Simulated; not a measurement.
Reactions of `C#C[BH][ZnH]`.

Program: an electronic-structure code. Geometries: PBE0-D4/def2-TZVP. ΔE: electronic, gas phase. CCSD(T)/CBS is the MP2 limit (def2-TZVPP, def2-QZVPP) plus CCSD(T) − MP2 in def2-TZVPP, frozen cores. This one scheme is used for every species, atoms too. DFT in def2-TZVPP. No spin–orbit coupling; open shells (•) take unrestricted orbitals. Spin–orbit coupling would lower the free atoms: a little for B, C. For Br outer-core shells are correlated without core-valence functions, so the limit isn't a true one: a few kJ/mol of doubt a bond, and 10 to 20 or more in all where bonds break to atoms. Scalar relativity is left out up to krypton. One conformer a species, not always the lowest.

| reaction | r2SCAN-D4 (kcal/mol) |
| --- | --- |
| `C#C[BH][ZnH]` + silanol → `O[SiH2][BH][ZnH]` + acetylene | 18.8 |
| `C#C[BH][ZnH]` + CH₄ → `C[BH][ZnH]` + acetylene | 19.2 |
| `C#C[BH][ZnH]` + CH₃OH → `CO[BH][ZnH]` + acetylene | -17.7 |
| `C#C[BH][ZnH]` + HBr → `[ZnH][Br]` + `BC#C` | -41.1 |
| `C#C[BH][ZnH]` + H–F → `C#CBF` + `[ZnH2]` | -36.9 |
| `C#C[BH][ZnH]` → B• + 2 C• + 3 H• + Zn (atom) | 584.6 |
| `C#C[BH][ZnH]` + `C[SiH3]` → `C[SiH2][BH][ZnH]` + acetylene | 20.6 |
| `C#C[BH][ZnH]` + HCl → `Cl[BH][ZnH]` + acetylene | -6.2 |
| `C#C[BH][ZnH]` + `C=N` → `C#CBN=C` + `[ZnH2]` | -30.8 |
| `C#C[BH][ZnH]` + NH₃ → `C#CBN` + `[ZnH2]` | -36.7 |

Task: Give the CCSD(T)/CBS values in the same order. (Best estimate.)

Result: Computed: 16.2, 16.4, -20.0, -42.7, -35.3, 571.3, 17.9, -8.7, -28.1, -36.2 kcal/mol.

Largest T1 diagnostic: 0.017, for Zn (atom).

Wall-clock times of runs on species here (2 to 11 atoms): PBE0-D4/def2-TZVPP single point (22 runs), 0.15 to 4.7 s each; CCSD(T)/def2-TZVPP single point (14 runs), 0.25 s to 2.1 min each; PBE0-D4/def2-TZVP relaxation (22 runs), 0.65 to 66 s each; PBE0-D4/def2-TZVP vibrational analysis (18 runs), 1.2 s to 3.9 min each. They ran on 2 to 4 threads of various AMD EPYC, Arm Neoverse and Intel Xeon processors (where recorded). Some hosts were shared with other jobs. The program was a development build.
